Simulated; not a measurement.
Reactions of C2H4SSi (`[SiH3]C1=CS1`).

Program: an electronic-structure code. Geometries: PBE0-D4/def2-TZVP. ΔE: electronic, gas phase. CBS: MP2 limit from def2 TZ/QZ plus the TZ coupled-cluster correction, frozen cores. This one scheme is used for every species. Double bonds are as drawn, so ΔE can hold a change between cis and trans. DFT in def2-TZVPP. def2 core potentials past Kr. For I outer-core shells are correlated without core-valence functions, which leaves a few kJ/mol of doubt a bond. Each species was taken in one conformer, which may not be the lowest. Close contacts that the SMILES don't draw, and that count in the energies: F···B 1.84 Å in `B[SiH2][SiH2]CF`.

| reaction | B2PLYP (kcal/mol) |
| --- | --- |
| `[SiH3]C1=CS1` + `CC(C)O[SiH3]` → `CC(C)[SiH3]` + `[SiH3]OC1=CS1` | 10.6 |
| `[SiH3]C1=CS1` + `NC1(F)C=N1` → `N[SiH2]C1=CS1` + `FC1C=N1` | -22.7 |
| `[SiH3]C1=CS1` + `Cl[Si](Cl)(Cl)I` → `Cl[SiH2]C1=CS1` + `Cl[SiH](Cl)I` | -2.1 |
| `[SiH3]C1=CS1` + CH₄ → `CC1=CS1` + SiH₄ | 12.0 |
| `[SiH3]C1=CS1` + `N/C=C\F` → `F/C=C/[SiH3]` + `NC1=CS1` | 1.4 |
| `[SiH3]C1=CS1` + `B[SiH2][SiH2]CF` → `B[SiH2][SiH2][SiH3]` + `FCC1=CS1` | 8.0 |

(1) Give the CCSD(T)/CBS values in the same order. (Best estimate.)

Largest T1 diagnostic: 0.014, for `B[SiH2][SiH2][SiH3]`.

## Answers

(1) The calculation gave: 11.4, -23.0, -1.6, 12.4, 2.5, 8.4 kcal/mol.

Wall times of runs on species here (5 to 15 atoms): PBE0-D4/def2-TZVPP single point (19 runs), 0.25 to 5.5 s each; PBE0-D4/def2-TZVP vibrational analysis (16 runs), 1.7 s to 4.1 min each. They ran on 2 to 4 threads of various AMD EPYC and Arm Neoverse processors (where recorded). Some hosts were shared with other jobs. The program was a development build.
